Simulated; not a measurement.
Question: Coulomb parameter of the 5d shell of neutral tungsten in the model configuration [Xe] 4f14 5d5 6s1, as a second difference U = [E(n + 0.25) + E(n - 0.25) - 2 E(n)] / (0.25)^2 with all orbitals relaxed. "Bare": the charge of the atom changes with n. "Screened": the 6s shell takes up the change at fixed total charge, which measures U(5d,5d) + U(6s,6s) - 2 U(5d,6s). Method: scalar-relativistic Kohn-Sham, r2SCAN, spin-unpolarised, spherical densities, finite nucleus; meta-GGA in the generalised Kohn-Sham scheme; Fermi nuclear charge, rms radius 5.3658 fm; computed with a radial shooting solver on a logarithmic mesh with Libxc functionals. Estimate both.

Answer: U(bare) = 7.291 eV, U(screened by 6s) = 0.338 eV, against the Slater integral F0(5d,5d) = 11.538 eV with frozen orbitals. The step up makes a negative ion, whose loosely bound charge lowers the bare value.

Cost: 5 timed runs behind this took 0.11 to 0.12 s of wall time each (median 0.11 s), on one thread (processor not recorded).
